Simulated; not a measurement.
Consider the ligand exchange at a B–O bond: `CBO[SiH2]F` + `NC=[Se]` → `CBNC=[Se]` + `O[SiH2]F`.

Gas-phase electronic energies from the program, PBE0-D4/def2-TZVP geometries. CCSD(T)/CBS adds triple-zeta CCSD(T) − MP2 to the extrapolated MP2 energy (def2 sets, frozen cores). For Se outer-core shells are correlated without core-valence functions, which leaves a few kJ/mol of doubt a bond. Scalar relativity is left out up to krypton. Each species was taken in one conformer, which may not be the lowest.

`CBO[SiH2]F`:

Cartesian coordinates in Å:
```
C -0.686 1.708 -0.908
B -0.462 0.535 0.089
O 0.512 -0.392 -0.137
Si 0.944 -1.741 0.682
F 0.347 -3.003 -0.082
H -1.715 1.682 -1.285
H 0.000 1.702 -1.757
H -0.598 2.667 -0.385
H -1.135 0.416 1.083
H 0.379 -1.729 2.049
H 2.415 -1.845 0.650
```

`NC=[Se]`:

Z-matrix (Å, degrees):
```
N
C 1 1.328
H 1 1.008 2 119.3
H 1 1.006 2 121.8 3 -180.0
Se 2 1.780 1 126.0 3 -0.0
H 2 1.089 1 113.4 3 180.0
```

`CBNC=[Se]`:

Cartesian coordinates in Å:
```
C -1.387 -0.186 0.724
B -0.407 -0.793 -0.323
N 0.849 -0.221 -0.688
C 1.415 0.916 -0.218
Se 2.983 1.565 -0.717
H -1.095 0.756 1.189
H -1.552 -0.920 1.521
H -2.369 -0.048 0.259
H -0.674 -1.813 -0.892
H 1.422 -0.689 -1.380
H 0.815 1.433 0.525
```

`O[SiH2]F`:

```xyz
6

O    -0.701   -0.440    0.967
Si    0.339    0.137   -0.148
F    -0.206    1.494   -0.788
H    -1.532   -0.818    0.678
H     1.592    0.435    0.568
H     0.508   -0.808   -1.277
```

```json
{"species": "`CBO[SiH2]F`", "MP2/CBS(def2) energy (Eh)": "-530.59734"}
{"species": "`NC=[Se]`", "MP2/CBS(def2) energy (Eh)": "-2495.20634"}
{"species": "`CBNC=[Se]`", "MP2/CBS(def2) energy (Eh)": "-2559.87118"}
{"species": "`O[SiH2]F`", "MP2/CBS(def2) energy (Eh)": "-465.92671"}
```

Task: Work out ΔE.

Result: ΔE = (-2559.87118) + (-465.92671) − (-530.59734) − (-2495.20634) = 0.00579 Eh = +15.2 kJ/mol. CCSD(T)/CBS gives +16.7 kJ/mol.

Largest T1 diagnostic among the species: 0.017.

In def2-TZVPP, CCSD(T) changes the Hartree–Fock value by −18.7 kJ/mol (the triples alone add −2.8 kJ/mol) and MP2 changes it by −20.2 kJ/mol.

Wall-clock times of runs on species here (6 to 11 atoms): PBE0-D4/def2-TZVPP single point (4 runs), 1.4 to 3 s each; PBE0-D4/def2-TZVP relaxation (4 runs), 12 to 43 s each; PBE0-D4/def2-TZVP vibrational analysis (3 runs), 38 s to 7.5 min each; CCSD(T)/def2-TZVPP single point (4 runs), 16 s to 3.7 min each. They ran on 2 to 4 threads of Arm Neoverse V1 or Arm Neoverse V2 (where recorded). Some hosts were shared, and the program was a development build.
